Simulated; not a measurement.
Ideal-gas functions of H5O2Si2 (`O[SiH](O)[SiH2]`) radical at 800 K and 1 bar, from a frequency run at PBE0-D4/def2-TZVP.

Molar mass 93.21 g/mol, point group C1 (symmetry number 1), electronic degeneracy 2, moments of inertia 79.333, 170.731, 224.175 u Å². Harmonic wavenumbers (cm⁻¹, unscaled): 76, 151, 205, 244, 291, 358, 417, 465, 511, 750, 787, 834, 875, 902, 932, 944, 2201, 2221, 2227, 3904, 3912.

Use S(trans) = R[1.5 ln M + 2.5 ln T − 1.1517]; rotational temperatures θ = 24.2544 K / I; S(rot) = R[ln(√π/σ · √(T³/θAθBθC)) + 1.5]; for each mode x = 1.438777 ν̃/T, S = R[x/(eˣ − 1) − ln(1 − e⁻ˣ)] and H = RT x/(eˣ − 1); 1 cm⁻¹ = 0.0119627 kJ/mol; R = 8.31446 J/(mol·K).

Problem. By hand: the entropy, in J/(mol·K).

Solution. Translation 185.9. Rotation: θ = 0.3057, 0.1421, 0.1082 K, giving 122.9. Vibration, mode by mode: 24.87, 19.18, 16.66, 15.23, 13.79, 12.12, 10.90, 10.04, 9.30, 6.43, 6.09, 5.68, 5.35, 5.15, 4.93, 4.85, 0.80, 0.78, 0.77, 0.06, 0.06, in all 173.0. Electronic 5.8. Sum 487.6 J/(mol·K).

Problem. By hand: H − E and G − E in kJ/mol, counted from the electronic energy.

Solution. Zero-point energy ½ × 23207 × 0.0119627 = 138.8; thermal vibration 66.5; translation, rotation and pV give 4 RT = 26.6. H − E = 231.9 kJ/mol, and G − E = 231.9 − 800 × 487.6/1000 = -158.2 kJ/mol.

Vibration gives 35 % of the entropy, 24.9 J/(mol·K) of it from the mode under 150 cm⁻¹: soft modes count most, and the harmonic formula is weakest for them. The sum counts one conformer and one mirror image; others add a mixing term.

Wall-clock times of runs on this molecule (9 atoms): PBE0-D4/def2-TZVP relaxation, 51 s; PBE0-D4/def2-TZVP vibrational analysis, 1.8 min. They ran on 4 threads (processor not recorded). The program was a development build.
